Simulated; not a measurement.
`C#CC` + `C[SiH2]SS` → `C#CSS[SiH2]C` + CH₄  (substitution at a C–C bond)

Computed with an electronic-structure code on PBE0-D4/def2-TZVP structures; ΔE is electronic, products minus reactants. CCSD(T)/CBS is the MP2 limit (def2-TZVPP, def2-QZVPP) plus CCSD(T) − MP2 in def2-TZVPP, frozen cores. This one scheme is used for every species. DFT in def2-TZVPP. One conformer a species, not always the lowest.

`C#CC`:

Cartesian coordinates in Å:
```
C 1.514 0.409 -0.656
C 0.446 0.120 -0.193
C -0.845 -0.228 0.366
H 2.462 0.665 -1.066
H -0.799 -1.189 0.884
H -1.176 0.526 1.083
H -1.602 -0.303 -0.419
```

`C[SiH2]SS`:

```xyz
10

C     0.363   -0.976   -1.037
Si    0.267   -0.441    0.743
S     0.676    1.657    0.984
S    -0.870    2.395   -0.168
H     1.364   -0.805   -1.438
H     0.130   -2.040   -1.123
H    -0.355   -0.417   -1.640
H    -1.076   -0.728    1.312
H     1.310   -1.104    1.573
H    -1.810    2.459    0.794
```

`C#CSS[SiH2]C`:

```xyz
12

C     2.698    1.735    1.773
C     2.400    0.599    1.500
S     2.084   -0.996    1.106
S     0.018   -1.119    1.224
Si   -0.403   -0.484   -0.793
C    -2.257   -0.481   -0.991
H     2.955    2.739    2.018
H     0.249   -1.431   -1.733
H     0.174    0.870   -0.986
H    -2.520   -0.168   -2.005
H    -2.673   -1.477   -0.825
H    -2.724    0.213   -0.289
```

CH₄:

Cartesian coordinates in Å:
```
C 0.000 0.000 0.000
H 0.604 0.156 -0.894
H 0.320 -0.914 0.500
H -1.049 -0.088 -0.281
H 0.125 0.846 0.675
```

Is it downhill or uphill in electronic energy at CCSD(T)/CBS, and by how much? (Estimate.)

Computed: Uphill: ΔE = +1.9 kcal/mol.

What do these levels give: ωB97M-V, r2SCAN, PBE0, HF/def2-TZVPP, MP2/def2-TZVPP, MP2/CBS(def2)? (Estimate.)

Computed: ωB97M-V 2.5, r2SCAN 0.1, PBE0 2.0, HF/def2-TZVPP 6.1, MP2/def2-TZVPP 0.0, MP2/CBS(def2) 0.0 kcal/mol.

Largest T1 diagnostic among the species: 0.013.

The D4 term adds −1.3 kcal/mol with B3LYP and −0.7 kcal/mol with PBE0; it sums over pairs of atoms, weighted by their polarisabilities, and B3LYP, whose exchange is more repulsive, gets the larger term. In def2-TZVPP, CCSD(T) changes the Hartree–Fock value by −4.3 kcal/mol (the triples alone add −1.4 kcal/mol) and MP2 changes it by −6.1 kcal/mol.

B3LYP here is the variant with VWN-RPA as its local correlation; programs differ in this.

Wall times of runs on species here (5 to 12 atoms): PBE0-D4/def2-TZVPP single point (4 runs), 0.25 to 6 s each on 2 to 4 threads, plus one NVIDIA H100 GPU for one of the runs; wB97M-V/def2-TZVPP single point (4 runs), 0.9 to 21 s each on 2 to 4 threads, plus one NVIDIA H100 GPU for one of the runs; PBE0-D4/def2-TZVP relaxation (4 runs), 0.85 to 41 s each on 2 to 4 threads, plus one NVIDIA H100 GPU for one of the runs; MP2/def2-QZVPP single point (2 runs), 7 to 39 s each on 2 threads, plus one NVIDIA H100 GPU for one of the runs. They ran on AMD EPYC 7R13 or Arm Neoverse V1 (where recorded). Some hosts and some GPUs were shared with other jobs. The program was a development build.
